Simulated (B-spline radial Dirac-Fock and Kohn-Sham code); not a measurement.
# Compton profile of Po⁵¹⁺

System: the Po⁵¹⁺ ion, [Ar] 3d10 4s2 4p3.

Calculated with a B-spline atomic structure program, using the impulse approximation on Dirac-Fock orbitals of the configuration average with a finite nucleus. pz is in atomic units of momentum; subshell profiles are per electron, for a selection of subshells; open shells are spread over both j values by their weights.

```tsv
pz	J total	J 3d3/2	J 3d5/2	J 4p1/2	J 4p3/2
0	1.254	0.0266	0.0273	0.0705	0.0742
0.4	1.251	0.0266	0.0273	0.0705	0.0742
0.5	1.250	0.0266	0.0273	0.0705	0.0742
0.6	1.247	0.0266	0.0273	0.0705	0.0741
0.8	1.242	0.0266	0.0273	0.0704	0.0741
1	1.236	0.0266	0.0273	0.0704	0.0740
1.2	1.228	0.0266	0.0273	0.0703	0.0739
1.4	1.218	0.0266	0.0273	0.0701	0.0737
1.6	1.208	0.0266	0.0273	0.0699	0.0734
1.8	1.196	0.0266	0.0273	0.0696	0.0730
2	1.183	0.0266	0.0273	0.0692	0.0725
2.5	1.147	0.0266	0.0273	0.0676	0.0704
3	1.105	0.0266	0.0273	0.0650	0.0671
4	1.014	0.0266	0.0273	0.0567	0.0571
5	0.9228	0.0265	0.0272	0.0453	0.0438
7	0.7683	0.0261	0.0267	0.0222	0.0196
10	0.6044	0.0241	0.0245	0.00764	0.00799
15	0.3808	0.0171	0.0170	0.00602	0.00585
20	0.2305	0.00968	0.00929	0.00227	0.00167
30	0.09673	0.00228	0.00204	0.000433	0.000563
40	0.04701	0.000517	0.000433	0.000383	0.000406
60	0.01553	3.80e-05	2.79e-05	0.000130	9.21e-05
100	0.003463	< 1e-6	< 1e-6	1.33e-05	5.51e-06
```

J(0) = 1.254. The 4s1/2 subshell gives the largest part, 18 %.

Mean momentum ⟨p⟩ by subshell (a.u.): 1s1/2 94.3, 2s1/2 33.7, 2p1/2 44.1, 2p3/2 37.2, 3s1/2 17.3, 3p1/2 20.5, 3p3/2 18.6, 3d3/2 22.2, 3d5/2 21.6, 4s1/2 10.7, 4p1/2 12.1, 4p3/2 11.3.
